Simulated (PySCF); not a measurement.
Magnetic shielding above rings: a mixed set.

Definitions: NICS(0) = −σiso at the ring centroid; NICS(1) = −σiso and NICS(1)zz = −σzz at ±1 Å along the ring normal z. Level: GIAO PBE0/pcSseg-1 (PySCF, non-relativistic, gas phase) on the GFN2-xTB geometries, one conformer each. Atom numbers follow the mapped SMILES.

Question: Order these rings by mean NICS(1)zz, lowest (most negative) first (ppm).
A. ring C3–C4–O5–C6 in `[O:1]=[CH:2][C@@H:3]1[CH2:4][O:5][C@@H:6]1[CH2:7][OH:8]`
B. ring C2–C3–O4–C5–C8–C9 in `[O-:1][C:2]1=[CH:3][O:4][C:5]([F:6])([F:7])[CH:8]=[CH:9]1` (charge -1)
C. ring N5–N6–C7–C8–N10 in `[CH3:1][C:2]([CH3:3])([CH3:4])[n:5]1[n:6][cH:7][c:8]([Cl:9])[n:10]1`
D. ring N5–C6–N7–C8–C9 in `[CH3:1][NH:2][Si@H:3]([NH2:4])[n:5]1[cH:6][n:7][cH:8][c:9]1[F:10]`
E. ring N5–N6–C7–C8–C9 in `[CH3:1][CH2:2][CH2:3][CH2:4][n:5]1[n:6][cH:7][cH:8][c:9]1[CH3:10]`
F. ring C4–C5–C6–C7–O8 in `[O:1]=[C:2]([OH:3])[C@H:4]1[CH2:5][CH2:6][CH2:7][O:8]1`
G. ring C7–C8–C9–C10 in `[F:1][Si:2]([F:3])([F:4])[Si@@H:5]([PH2:6])[CH:7]1[CH2:8][CH2:9][CH2:10]1`

Answer: C (-30.5), E (-29.3), D (-26.5), F (-7.5), B (-4.2), A (2.7), G (4.4).

```csv
SMILES,ring,NICS(0),NICS(1),NICS(1)zz,HOMA,rms pucker (Å),ring atoms with four or more neighbours
CC(C)(C)n1ncc(Cl)n1,5-membered ring with 3 N; formal bonds all aromatic,-13.0,-12.8,-30.5,0.99,0.00,0
CCCCn1nccc1C,5-membered ring with 2 N; formal bonds all aromatic,-12.4,-11.3,-29.3,0.96,0.00,0
CN[Si@H](N)n1cncc1F,5-membered ring with 2 N; formal bonds all aromatic,-13.0,-10.1,-26.5,0.88,0.00,0
O=C(O)[C@H]1CCCO1,5-membered ring with O; formal bonds all single,-8.1,-3.7,-7.5,–,0.16,4
[O-]C1=COC(F)(F)C=C1,"6-membered ring with O; formal bonds 2 double, 4 single",-2.5,-3.5,-4.2,–,0.00,1
O=C[C@@H]1CO[C@@H]1CO,4-membered ring with O; formal bonds all single,-0.4,0.7,2.7,–,0.02,3
F[Si](F)(F)[Si@@H](P)C1CCC1,4-membered carbocycle; formal bonds all single,0.7,0.0,4.4,–,0.09,4
```

NICS(0) gives another order. The isotropic NICS(1) gives another order. HOMA uses Krygowski's 1993 parameters; it is left out where a ring has a four-coordinate atom, a triple bond, no multiple bond or a kind of bond without parameters. NICS(1) and NICS(1)zz are means over the two faces.

Time and hardware: 7 timed runs behind this (PBE0/pcSseg-1 NMR shielding; inputs of 12 to 24 atoms) took 19 s to 2.5 min of wall time each (median 53 s), on one thread of various Arm Neoverse and Intel Xeon processors (where recorded). Some hosts were shared with other jobs, which can slow a run.
